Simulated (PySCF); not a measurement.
A small calculation by hand: dipole moment from atomic charges

Al(F)2(Cl)(SH2) (AlClF₂H₂S), SMILES S.[Al]([Cl])([F])[F] (of its parts, which are bonded in the computed structure), neutral, multiplicity 1. Atoms are numbered in the order given.

```xyz
7

Al     0.5902     0.0813     0.1375
F      1.7601    -0.6747    -0.7654
F      0.6810    -0.0747     1.7946
Cl    -0.2664     1.8477    -0.6157
S     -1.3422    -1.4736    -0.1088
H     -1.3861    -1.6739     1.2293
H     -2.2511    -0.4720    -0.0721
```

The structure is a stationary point at PBE0-D3(BJ)/def2-SVP. The structure was generated by enumeration; whether it is a known compound was not checked.

Charges (e) from B3LYP/def2-TZVP in PySCF:

```
atom  ESP fit  Mulliken
----  -------  --------
Al1     0.920     0.726
F2     -0.410    -0.354
F3     -0.439    -0.363
Cl4    -0.334    -0.290
S5     -0.075    -0.132
H6      0.187     0.210
H7      0.151     0.203
```

The dipole moment of the full density is 4.72 D.

Task: What dipole moment does each set of point charges give, and which comes closer to that of the density?

Result: 
μ = Σ q r, and 1 e Å = 4.8032 D.
ESP fit: Σ q r = (-0.887, -0.507, 0.085) e Å, |μ| = 4.92 D.
Mulliken: Σ q r = (-0.935, -0.464, 0.156) e Å, |μ| = 5.07 D.
ESP fit comes closer in size. Point charges leave out the atoms' own dipoles (lone pairs, polarised bonds); fits to the potential absorb them, partitions of the density don't.
